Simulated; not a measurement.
C2H8GaN⁻, that is GaH2(NMe2) with one electron more. Charge -1, multiplicity 2. Geometry r2SCAN-D4/def2-SVP, that of the neutral singlet; atoms count from 1.

```xyz
12

Ga    1.0881    0.5796   -1.4481
H     0.3277    1.2017   -2.6553
H     2.6192    0.3671   -1.2656
N     0.0440    0.0240   -0.0588
C     0.5718   -0.5759    1.1464
C    -1.3976    0.1363   -0.0476
H     0.3037    0.0126    2.0479
H     1.6694   -0.6437    1.1022
H     0.1740   -1.5998    1.3024
H    -1.7621    0.5969   -0.9784
H    -1.8847   -0.8553    0.0544
H    -1.7534    0.7565    0.8006
```

The highest occupied level of the charge -1 doublet lies above zero (up to 2.17 eV). By energy differences it is unbound by 0.57 eV (vertical, against the charge 0 singlet, at PBE0-D4/def2-TZVPD) and held by the finite basis.

(1) Estimate the Mulliken populations from the PBE0/def2-TZVPD orbitals of the program.

(2) Where does the spin sit?

(3) And the Mayer bond orders between heavy atoms (over 0.3)?

## Answers

(1) 
```
atom  charge (e)  spin (α − β)
 Ga1       -0.68          1.17
  H2       -0.17         -0.06
  H3       -0.17         -0.06
  N4        0.52         -0.06
  C5       -0.89         -0.03
  C6       -0.89         -0.03
  H7        0.20          0.01
  H8        0.24          0.00
  H9        0.20          0.01
 H10        0.24          0.00
 H11        0.20          0.01
 H12        0.20          0.01
```
Mulliken values depend strongly on the basis. With diffuse functions, as here, like atoms can get unlike values, and bond orders can come out too low or too high.

(2) Summed by element: Ga 1.17, H -0.06, N -0.06, C -0.05, of 1 unpaired in all. Largest on single atoms: Ga1 1.17, N4 -0.06, H2 -0.06.

(3) Ga1–N4 0.99 (1.82 Å); N4–C5 1.04 (1.45 Å); N4–C6 1.04 (1.45 Å).
